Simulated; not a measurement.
The geometry has C3v symmetry (within 0.05 Å) and had no frequency check at the DFT level, so a distortion to lower symmetry isn't ruled out.

Computed with frozen-core CCSD(T)/def2-SVP // B3LYP-D3(BJ)/def2-SVP run with an electronic-structure code.

Input:
```yaml
crystal:
  periodic: [false, false, false]
  atoms:
    - { symbol: Si, position_ang: [1.167111, 1.159475, 1.160639] }
    - { symbol: Si, position_ang: [1.150775, -0.873475, -0.870274] }
    - { symbol: Si, position_ang: [-0.866916, 1.156417, -0.869258] }
    - { symbol: Si, position_ang: [-0.870994, -0.866327, 1.155551] }
    - { symbol: O, position_ang: [2.034312, 0.135265, 0.139228] }
    - { symbol: O, position_ang: [0.14764, 2.033335, 0.140159] }
    - { symbol: O, position_ang: [0.143843, 0.141927, 2.033483] }
    - { symbol: O, position_ang: [-1.741686, 0.148431, 0.144772] }
    - { symbol: O, position_ang: [0.138007, -1.742622, 0.143836] }
    - { symbol: O, position_ang: [0.141805, 0.14178, -1.742487] }
    - { symbol: H, position_ang: [1.988705, -1.723682, -1.717924] }
    - { symbol: H, position_ang: [-1.712462, 1.999876, -1.716088] }
    - { symbol: H, position_ang: [-1.719939, -1.710597, 1.998162] }
basis:
  gaussian: { orbitals: def2-SVP }
correlation:
  method: ccsd_t
magnetization:
  spin_polarized: true
  initial_magnetization: 1
```

Output:

```
Functional definition: HF
1573 factors; integrals over basis functions are off by at most 1.1e-3 eV
mean field evaluation 1: about -43704.5152 eV, gradient 4.9e1 eV
mean field evaluation 2: about -43704.5200 eV, gradient 4.9e1 eV
mean field evaluation 4: about -43714.0797 eV, gradient 3.2e0 eV
mean field evaluation 8: about -43714.1844 eV, gradient 8.0e-4 eV
mean field evaluation 16: about -43714.1763 eV, gradient 2.4e-1 eV
mean field -43714.18439230 eV, -1606.4666458787 hartree, gradient 1.6e-6 eV, S^2 0.751620; 0 other end points of the search recorded, 0 dependent functions left out
26 core orbitals not correlated
reference -43714.18439230 eV, -1606.4666458787 hartree; 28, 27 occupied and 117, 118 virtual orbitals, 1573 factors
second order -38.21292700 eV of doubles, -0.00000000 eV of singles
cycle   1  -37.87449537 eV  change    3.4e-1 eV  update   1.6e-1
cycle   2  -38.85036833 eV  change   -9.8e-1 eV  update   4.3e-2
cycle   3  -39.10330265 eV  change   -2.5e-1 eV  update   2.3e-2
cycle   4  -39.09297666 eV  change    1.0e-2 eV  update   5.3e-3
cycle   5  -39.08873854 eV  change    4.2e-3 eV  update   2.8e-3
cycle   6  -39.08945559 eV  change   -7.2e-4 eV  update   9.7e-4
cycle   7  -39.08950876 eV  change   -5.3e-5 eV  update   5.2e-4
cycle   8  -39.08946787 eV  change    4.1e-5 eV  update   1.5e-4
cycle   9  -39.08953372 eV  change   -6.6e-5 eV  update   7.1e-5
cycle  10  -39.08952865 eV  change    5.1e-6 eV  update   1.7e-5
perturbative correction -1.05023312 eV, -0.0385953553 hartree
Total energy: -43754.32415407 eV, -1607.9417549159 hartree
```

Cost: around 14 core-minutes (rough).
